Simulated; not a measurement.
Correlation energies from several functionals, in hartree. Species: Rg [Rn] 5f14 6d10 7s1; Rn56+ [Ar] 3d10 4s2; Bi4+ [Xe] 4f14 5d10 6s1; Sb [Kr] 4d10 5s2 5p3; Pm58+ [He] 2s1. Calculated with a radial shooting solver on a logarithmic mesh with Libxc functionals: non-relativistic Kohn-Sham, exchange-only B88, spin-polarised, spherical densities, point nucleus. Every spin shell is full or empty, so the densities are truly spherical. Functionals are evaluated on that one density, not self-consistently.

| functional | Rg | Rn56+ | Bi4+ | Sb | Pm58+ |
|---|---|---|---|---|---|
| PW92 | -12.083 | -3.9441 | -8.4676 | -4.8313 | -0.38051 |
| VWN5 | -12.129 | -3.9561 | -8.5022 | -4.8528 | -0.38112 |
| PZ | -12.100 | -3.9594 | -8.4749 | -4.8282 | -0.38122 |
| Wigner | -6.0188 | -1.6720 | -4.2915 | -2.6476 | -0.11979 |
| Chachiyo | -11.964 | -3.9227 | -8.3786 | -4.7668 | -0.37780 |
| PBE | -7.3456 | -1.7405 | -4.9794 | -2.6997 | -0.058783 |
| PBEsol | -8.1591 | -2.0141 | -5.5666 | -3.0559 | -0.078002 |
| P86 | -8.2080 | -2.3468 | -5.5873 | -3.0629 | -0.30083 |
| PW91 | -7.8450 | -2.0078 | -5.3452 | -2.9167 | -0.094921 |
| AM05 | -11.465 | -3.6639 | -7.9901 | -4.5032 | -0.33322 |
| TPSS | -7.3389 | -1.7452 | -4.9758 | -2.7000 | -0.057348 |
| revTPSS | -7.3894 | -1.7565 | -5.0130 | -2.7335 | -0.059140 |
| SCAN | -7.3992 | -1.7692 | -4.9923 | -2.6985 | -0.063298 |
| r2SCAN | -7.3978 | -1.7763 | -5.0068 | -2.7152 | -0.063445 |
| Tao-Mo | -7.2174 | -1.6831 | -4.8716 | -2.6064 | -0.041712 |

Run times: 5 timed runs behind this took 0.04 to 0.27 s of wall time each (median 0.16 s), on one thread (processor not recorded).
